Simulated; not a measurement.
Q: All-electron calculation, non-relativistic Kohn-Sham, LB94 model potential, spin-unpolarised, spherical densities, point nucleus. Program: a radial shooting solver on a logarithmic mesh with Libxc functionals. Response by self-consistent Sternheimer equations with the Hartree and adiabatic LDA kernel. For heavy and open-shell atoms this level of theory can miss by tens of per cent. Estimate the static dipole polarisabilities of Hg ([Hg]) and Fr7+ ([Hg]) and the C6 coefficients of the three pairs.

A: alpha = 42.17 and 5.473 bohr^3; C6 = 390.9 (Hg-Hg), 81.57 (Hg-Fr7+), 21.07 (Fr7+-Fr7+) hartree bohr^6.

Run times: of two timed runs behind this, the shorter took 0.63 s of wall time and the longer 1.5 s, on one thread (processor not recorded).
